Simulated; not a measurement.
BaF (SMILES [F][Ba+]), charge +1, singlet, geometry from GFN2-xTB (such geometries of metal compounds can be far from the true shape) (core potentials on Ba), with bond 1-2 at 2.4 times its length.

The input:
Input:
```yaml
crystal:
  periodic: [false, false, false]
  atoms:
    - {symbol: Ba, position_ang: [0.00000000, 0.00000000, -3.61595381]}
    - {symbol: F, position_ang: [0.00000000, 0.00000000, 2.02493414]}
basis:
  gaussian:
    orbitals: def2-SVP
hamiltonian:
  xc: hf
total_charge: 1
magnetization: {spin_polarized: false}
correlation: {active_space: {window: {electrons: 4, orbitals: 6}}}
```

Task: Give the number of basis functions at the level CASSCF(4,6)/def2-SVP.

Result: 44

Task: Predict the total energy from CASSCF(4,6)/def2-SVP.

Result: -124.2212 Eh
